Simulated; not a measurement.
Coulomb parameter of the 5f shell of the californium ion Cf3+ in the model configuration [Rn] 5f8 7s1, as a second difference U = [E(n + 0.5) + E(n - 0.5) - 2 E(n)] / (0.5)^2 with all orbitals relaxed. "Bare": the charge of the atom changes with n. "Screened": the 7s shell takes up the change at fixed total charge, which measures U(5f,5f) + U(7s,7s) - 2 U(5f,7s). All-electron calculation, scalar-relativistic Kohn-Sham, LDA (Slater exchange, Perdew-Wang correlation), spin-unpolarised, spherical densities, point nucleus. Program: a radial shooting solver on a logarithmic mesh with Libxc functionals.

[
 {"case": "start", "configuration": "[Rn] 5f8 7s1", "E - E(n) (eV)": "0.000"},
 {"case": "bare +0.5", "configuration": "[Rn] 5f8.5 7s1", "E - E(n) (eV)": "-17.875"},
 {"case": "bare -0.5", "configuration": "[Rn] 5f7.5 7s1", "E - E(n) (eV)": "21.865"},
 {"case": "screened +0.5", "configuration": "[Rn] 5f8.5 7s0.5", "E - E(n) (eV)": "-6.109"},
 {"case": "screened -0.5", "configuration": "[Rn] 5f7.5 7s1.5", "E - E(n) (eV)": "7.284"}
]

U(bare) = 15.959 eV, U(screened by 7s) = 4.702 eV, against the Slater integral F0(5f,5f) = 22.754 eV with frozen orbitals.

Cost: 5 timed runs behind this needed 0.15 to 0.16 s of wall time each (median 0.15 s), on one thread (processor not recorded).
